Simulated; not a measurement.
One start relaxed at several levels (unnamed code in def2-TZVP; PBE unrestricted, r2SCAN unrestricted, B3LYP (VWN5) unrestricted, PBE0 unrestricted): [GaCl2]+, multiplicity 1.

```xyz
3

Ga    -0.0298     0.0101     0.0068
Cl     1.5073     0.3552    -1.4173
Cl    -1.4775    -0.3653     1.4105
```
Charge +1, spin multiplicity 1.

Bonds are judged by distance (1.2 times the sum of covalent radii, 1.32 for bridging hydrogen, 1.5 where pieces are held stiffly; atoms across a flat four-ring of two O, N, S or halogen bridges, and doubly bridged s-block atoms, are not joined).

```tsv
level	first stationary point	lowering from it (kcal/mol)	final structure	point group	Cl–Ga bonds (Å)	lowest mode (cm⁻¹)	rough cost (core-s, shared machine)
PBE	minimum	0.0	same bonds, linear	D∞h	2.040	108	20
r2SCAN	minimum	0.0	same bonds, linear	D∞h	2.021	110	50
B3LYP (VWN5)	minimum	0.0	same bonds, linear	D∞h	2.040	110	30
PBE0	minimum	0.0	same bonds, linear	D∞h	2.024	114	50
```

No other multiplicity that converged ends lower. At the end point <S²> = 0.00.
